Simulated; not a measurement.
All-electron atom: Ho3+ in [Xe] 4f10 (the NIST ground configuration). Calculated with a radial shooting solver on a logarithmic mesh with Libxc functionals: scalar-relativistic Kohn-Sham, SCAN, spin-polarised, spherical densities, finite nucleus; open shells are filled with parallel spins first (spin-orbit coupling, left out, can overturn this in heavy ions); meta-GGA in the generalised Kohn-Sham scheme; Fermi nuclear charge, rms radius 5.2022 fm.

Normalised radial functions P(r) = r R(r), r in bohr:

r	4d down	4f up	4f down
0.001503	0.0000	0.0000	0.0000
0.001722	0.0000	0.0000	0.0000
0.001973	0.0001	0.0000	0.0000
0.002279	0.0001	0.0000	0.0000
0.002611	0.0002	0.0000	0.0000
0.002991	0.0002	0.0000	0.0000
0.003454	0.0003	0.0000	0.0000
0.003957	0.0005	0.0000	0.0000
0.00457	0.0007	0.0000	0.0000
0.005236	0.0010	0.0000	0.0000
0.005999	0.0015	0.0000	0.0000
0.006928	0.0022	0.0000	0.0000
0.007938	0.0031	0.0000	0.0000
0.009094	0.0045	0.0000	0.0000
0.0105	0.0066	0.0000	0.0000
0.01203	0.0095	0.0001	0.0001
0.01379	0.0135	0.0001	0.0001
0.01592	0.0196	0.0002	0.0002
0.01824	0.0277	0.0004	0.0004
0.0209	0.0389	0.0006	0.0006
0.02413	0.0553	0.0010	0.0010
0.02765	0.0763	0.0017	0.0017
0.03168	0.1042	0.0027	0.0027
0.03658	0.1432	0.0045	0.0044
0.04191	0.1908	0.0071	0.0070
0.04802	0.2501	0.0111	0.0109
0.05546	0.3266	0.0176	0.0173
0.06354	0.4113	0.0269	0.0265
0.07338	0.5114	0.0414	0.0408
0.08407	0.6102	0.0614	0.0605
0.09631	0.7047	0.0897	0.0883
0.1112	0.7848	0.1310	0.1290
0.1274	0.8247	0.1834	0.1806
0.146	0.8113	0.2513	0.2475
0.1686	0.7206	0.3414	0.3361
0.1932	0.5504	0.4433	0.4364
0.2213	0.2960	0.5598	0.5509
0.2556	-0.0512	0.6941	0.6826
0.2928	-0.4238	0.8237	0.8098
0.3355	-0.7940	0.9441	0.9281
0.3875	-1.1301	1.0499	1.0322
0.4439	-1.3497	1.1177	1.0992
0.5086	-1.4425	1.1456	1.1276
0.5873	-1.3993	1.1284	1.1125
0.6729	-1.2471	1.0715	1.0590
0.7709	-1.0270	0.9845	0.9773
0.8903	-0.7689	0.8684	0.8663
1.02	-0.5390	0.7461	0.7497
1.178	-0.3366	0.6127	0.6224
1.35	-0.1960	0.4909	0.5055
1.546	-0.1050	0.3801	0.3992
1.786	-0.0484	0.2781	0.2996
2.046	-0.0204	0.1973	0.2195
2.344	-0.0073	0.1329	0.1529
2.707	-0.0021	0.0819	0.0981
3.101	-0.0005	0.0482	0.0605
3.553	-0.0001	0.0260	0.0345
4.104	0.0000	0.0122	0.0172
4.701	0.0000	0.0053	0.0080

4d down: eigenvalue -192.23 eV, 1 radial node at r = 0.251 bohr, <r> = 0.596 bohr, 90 % of the charge inside 0.896 bohr. 4f up: eigenvalue -36.816 eV, 0 radial nodes, <r> = 0.775 bohr, 90 % of the charge inside 1.32 bohr. 4f down: eigenvalue -32.540 eV, 0 radial nodes, <r> = 0.799 bohr, 90 % of the charge inside 1.37 bohr.

The run behind this took 0.33 s of wall time on one thread of Arm Neoverse N1. The host was shared with other jobs, which can slow a run.
